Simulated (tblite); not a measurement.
Computed values, GFN2-xTB/tblite, gas phase, harmonic and unscaled. This tight-binding method is rough: wavenumbers can miss measured ones by several per cent, in bad cases by 10 to 20. Modes of hydrogen on silicon can be 10 to 20 % off. One conformer each. Thermal functions are those of the rigid rotor and harmonic oscillator, without mixing of conformers.

Task: Order these by their ideal-gas entropy at 298.15 K and 1 bar, highest first (cal/(mol K)).
A. `CC(=O)[C@@H]1C[C@@H]1[SiH3]`
B. `O(C)/C=C/[C@@H]1C[SiH2]1`
C. `CO[Si](F)(F)CF`
D. `[H]/N=C\[SiH2]C(C)C`
E. `CCC/C(=N/[SiH3])[C@H](C)O`

Result: E (112.9), C (97.6), D (94.2), B (91.8), A (89.7).

```csv
SMILES,atoms,mass (u),symmetry number,modes under 300 cm⁻¹,ZPE (kcal/mol),S translation (cal/(mol K)),S rotation,S vibration,S,Cp
CCC/C(=N/[SiH3])[C@H](C)O,24,145.09,1,10,123.8,40.9,30.0,42.1,112.9,47.9
CO[Si](F)(F)CF,12,130.01,1,9,47.9,40.5,28.4,28.7,97.6,31.4
[H]/N=C\[SiH2]C(C)C,17,101.07,1,7,87.4,39.8,27.8,26.6,94.2,34.2
CO/C=C/[C@@H]1C[SiH2]1,17,114.05,1,6,83.4,40.1,28.5,23.1,91.8,35.1
CC(=O)[C@@H]1C[C@@H]1[SiH3],17,114.05,1,5,82.6,40.1,28.0,21.6,89.7,34.3
```

Entropies and Cp are for 298.15 K and 1 bar.

Time and hardware: 5 timed runs behind this (GFN2-xTB harmonic vibrations; inputs of 12 to 24 atoms) took 0.3 to 2 s of wall time each (median 0.87 s), on one thread of various Arm Neoverse and Intel Xeon processors. The hosts were shared with other jobs, which can slow a run.
